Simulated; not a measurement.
The multiplicity was assumed; other spin states weren't computed.

Method: PBE0-D3(BJ)/def2-TZVP // r2SCAN-D4/def2-SVP.

Input:
```yaml
crystal:
  periodic: [false, false, false]
  atoms:
    - { symbol: Cu, position_ang: [0.000332, -0.001239, 1.234353] }
    - { symbol: Cu, position_ang: [-0.001094, 0.002903, -1.234349] }
    - { symbol: O, position_ang: [1.964617, -0.002885, 1.130258] }
    - { symbol: O, position_ang: [1.963507, -0.000943, -1.130873] }
    - { symbol: C, position_ang: [2.518809, -0.002897, -0.000592] }
    - { symbol: H, position_ang: [3.63112, -0.005043, -0.001107] }
    - { symbol: O, position_ang: [0.001957, 1.963395, 1.133028] }
    - { symbol: O, position_ang: [0.002501, 1.96699, -1.128118] }
    - { symbol: C, position_ang: [0.003384, 2.519999, 0.003348] }
    - { symbol: H, position_ang: [0.005777, 3.632284, 0.005085] }
    - { symbol: O, position_ang: [-1.964014, -0.001102, 1.132556] }
    - { symbol: O, position_ang: [-1.965515, 0.004539, -1.128574] }
    - { symbol: C, position_ang: [-2.519555, 0.00105, 0.002347] }
    - { symbol: H, position_ang: [-3.631851, -0.000494, 0.003112] }
    - { symbol: O, position_ang: [-0.000541, -1.965643, 1.126425] }
    - { symbol: O, position_ang: [-0.003702, -1.961648, -1.134695] }
    - { symbol: C, position_ang: [-0.002509, -2.518372, -0.005103] }
    - { symbol: H, position_ang: [-0.003126, -3.630691, -0.007099] }
basis:
  gaussian: { orbitals: def2-tzvp }
hamiltonian:
  xc: pbe0
  dispersion: d3bj
output:
  orbitals: { seedname: orb }
  forces: true
magnetization:
  spin_polarized: true
  initial_magnetization: 2
```

Output:

```
Functional definition: PBE0
3188 factors; their error is unknown
mean field evaluation 1: about -109834.5703 eV, gradient 6.8e1 eV
mean field evaluation 2: about -109819.0813 eV, gradient 9.6e1 eV
mean field evaluation 4: about -109848.5704 eV, gradient 6.0e0 eV
mean field evaluation 8: about -109848.6905 eV, gradient 4.6e-1 eV
mean field evaluation 16: about -109848.8108 eV, gradient 1.1e-2 eV
mean field -109848.81077982 eV, -4036.8693379601 hartree, gradient 3.9e-5 eV, S^2 2.005417; 0 other end points of the search recorded, 0 dependent functions left out
reference -109848.81082661 eV, -4036.8693396796 hartree; 76, 74 occupied and 410, 412 virtual orbitals, 3188 factors
Total energy: -109849.42998142 eV, -4036.8920931992 hartree
Atom 0 at     0.000332    -0.001239     1.234353 Å, force     0.001044    -0.002280     0.223916 eV/Å
Atom 1 at    -0.001094     0.002903    -1.234349 Å, force     0.000766    -0.001523    -0.223926 eV/Å
Atom 2 at     1.964617    -0.002885     1.130258 Å, force     0.091107     0.001206    -0.481088 eV/Å
Atom 3 at     1.963507    -0.000943    -1.130873 Å, force     0.091958     0.000666     0.480550 eV/Å
Atom 4 at     2.518809    -0.002897    -0.000592 Å, force    -0.081888    -0.000581     0.000083 eV/Å
Atom 5 at     3.631120    -0.005043    -0.001107 Å, force    -0.420222     0.001332     0.000064 eV/Å
Atom 6 at     0.001957     1.963395     1.133028 Å, force    -0.000023     0.093298    -0.481973 eV/Å
Atom 7 at     0.002501     1.966990    -1.128118 Å, force    -0.000541     0.091347     0.482686 eV/Å
Atom 8 at     0.003384     2.519999     0.003348 Å, force    -0.000567    -0.085485    -0.000126 eV/Å
Atom 9 at     0.005777     3.632284     0.005085 Å, force    -0.001484    -0.419824    -0.000527 eV/Å
Atom 10 at    -1.964014    -0.001102     1.132556 Å, force    -0.092250     0.001827    -0.481860 eV/Å
Atom 11 at    -1.965515     0.004539    -1.128574 Å, force    -0.092028    -0.000852     0.481554 eV/Å
Atom 12 at    -2.519555     0.001050     0.002347 Å, force     0.084279     0.000338    -0.000073 eV/Å
Atom 13 at    -3.631851    -0.000494     0.003112 Å, force     0.419969     0.001982    -0.000404 eV/Å
Atom 14 at    -0.000541    -1.965643     1.126425 Å, force    -0.001307    -0.090570    -0.480210 eV/Å
Atom 15 at    -0.003702    -1.961648    -1.134695 Å, force     0.000338    -0.091911     0.480369 eV/Å
Atom 16 at    -0.002509    -2.518372    -0.005103 Å, force     0.001075     0.080695     0.000086 eV/Å
Atom 17 at    -0.003126    -3.630691    -0.007099 Å, force    -0.000226     0.420336     0.000877 eV/Å
Dipole moment:     0.000062    -0.000143    -0.000000 e Å
```

Cost: around 4 core-minutes (rough).
